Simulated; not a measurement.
Values are calculated unless marked as measured or tabulated.
All-electron atom: Kr I in [Kr].

Level of theory: Dirac Kohn-Sham, PBE, spin-unpolarised, spherical densities, finite nucleus; Fermi nuclear charge, rms radius 4.1884 fm (a radial shooting solver on a logarithmic mesh with Libxc functionals).

Energy parts (eV):
total: -75932.172
kinetic: 77975.203
electron-nucleus: -183468.518
Hartree: 32189.682
exchange-correlation: -2628.539

Orbitals (lengths in bohr, moments of r in powers of bohr; <r^-3> diverges for s and p1/2; r(90%) holds 90 % of the orbital's charge):
orbital,occ.,eigenvalue (eV),<r^4>,<r^-3>,r(90%),<r^2>
1s1/2,2,-14153.16,0.00001386,-,0.0742,0.002318
2s1/2,2,-1863.488,0.002722,-,0.284,0.03965
2p1/2,2,-1684.000,0.001863,-,0.257,0.03039
2p3/2,4,-1630.171,0.002024,1428,0.263,0.03182
3s1/2,2,-263.8454,0.1654,-,0.789,0.3232
3p1/2,2,-200.4687,0.1872,-,0.814,0.3332
3p3/2,4,-192.5527,0.2020,212.0,0.829,0.3462
3d3/2,4,-82.1388,0.3047,27.59,0.907,0.3778
3d5/2,6,-80.8365,0.3133,26.63,0.913,0.3831
4s1/2,2,-23.0402,13.05,-,2.34,2.836
4p1/2,2,-9.6775,34.00,-,2.95,4.313
4p3/2,4,-9.0413,37.87,17.01,3.03,4.539

The highest occupied level is 4p3/2 at -9.041 eV. For comparison, the ionisation energy in NIST's Atomic Spectra Database is 14.000 eV (measured). In exact Kohn-Sham theory the highest level is minus the ionisation energy, but local and semilocal functionals leave it too shallow, through self-interaction and a potential that decays too fast; potentials with the right tail come closer. Summed over all electrons, <r^2> = 39.23 bohr^2, which gives a Langevin (diamagnetic) susceptibility term of -31.1 x 10^-6 cm^3/mol. The electron density at the nucleus is 4.941e+04 e/bohr^3. The density falls to 0.001 e/bohr^3 at r = 4.04 bohr.

Run time: the calculation behind this needed 4.5 s (wall time) on one thread (processor not recorded).
